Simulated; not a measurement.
Results of a calculation; reference values are marked as such.
Sm, configuration [Xe] 4f6 6s1.5 7s0.5 (fractional occupations, a model configuration). Level of theory: non-relativistic Kohn-Sham, PBEsol, spin-unpolarised, spherical densities, point nucleus; relativity is left out, which matters for an element this heavy (a radial shooting solver on a logarithmic mesh with Libxc functionals).

Radial electron density D(r) = 4 pi r^2 rho(r):

```
   r/bohr * D(r) (the largest magnitude, 105, reaches the edge; | marks zero)
 0.003176 |       *
 0.004444 |            *
 0.006268 |                   *
 0.008842 |                            *
  0.01247 |                                     *
  0.01745 |                                        *
  0.02462 |                                      *
  0.03473 |                                    *
   0.0486 |                                           *
  0.06855 |                                                      *
  0.09669 |                                                  *
   0.1353 |                                          *
   0.1909 |                                                *
   0.2692 |                                     *
   0.3798 |                   *
   0.5314 |                       *
   0.7496 |                *
    1.057 |      *
     1.48 |    *
    2.087 | *
    2.944 |*
     4.12 *
    5.811 *
    8.197 *
    11.56 *
    16.18 *
    22.82 *
```

D(r) has 5 maxima, at r = 0.0180, 0.0755, 0.200, 0.553, 11.3 bohr, and minima at 0.0328, 0.135, 0.398, 8.81 bohr, inside which lie 1.98, 11.38, 29.33, 61.56 electrons.

The run behind this took 0.15 s on one thread (processor not recorded).
